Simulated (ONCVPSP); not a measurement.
# Plane-wave convergence, ONCV potential for fluorine

fluorine, optimised norm-conserving Vanderbilt (ONCV), made with ONCVPSP 4.0.1 (PBE, scalar-relativistic). Core [He], reference 2s2 2p5. Waves: 2s: rc 0.80 bohr, ncon 3, nbas 6, qcut 9.7 1/bohr, local; 2p: rc 1.65 bohr, ncon 4, nbas 7, qcut 8.2 1/bohr, 1 projector; d scattering state at 0.18 Ha: rc 1.70 bohr, ncon 4, nbas 9, qcut 5.7 1/bohr, 2 projectors, debl 1.1 Ha. Local part: the s channel. Core correction: Teter function fitted to the true core (icmod 2), fcfact 0.65.

For each optimised wave give the share of its norm inside rc, the residual kinetic energy above qcut (Ha) and the cutoffs (Ha) for errors of 10, 1, 0.1 and 0.01 mHa per electron.

```json
{"wave": "2s", "norm inside rc": "0.379", "residual KE": "5.0e-04", "10 mHa": "30.4", "1 mHa": "42.9", "0.1 mHa": "126.3", "0.01 mHa": "not reached"}
{"wave": "2p", "norm inside rc": "0.835", "residual KE": "5.7e-06", "10 mHa": "20.5", "1 mHa": "25.5", "0.1 mHa": "29.3", "0.01 mHa": "32.9"}
{"wave": "d projector 1", "norm inside rc": "0.002", "residual KE": "3.9e-07", "10 mHa": "0.4", "1 mHa": "1.2", "0.1 mHa": "4.8", "0.01 mHa": "9.9"}
{"wave": "d projector 2", "norm inside rc": "0.135", "residual KE": "1.1e-04", "10 mHa": "6.5", "1 mHa": "11.8", "0.1 mHa": "16.4", "0.01 mHa": "29.6"}
```

The occupied waves need 43 Ha and 126 Ha for 1 and 0.1 mHa. Rows with under 1 % of the norm inside rc give no meaningful cutoff. Its largest configuration-test error is +1777 meV.

The ONCVPSP run behind this took 2.6 s of wall time on one thread (processor not recorded).
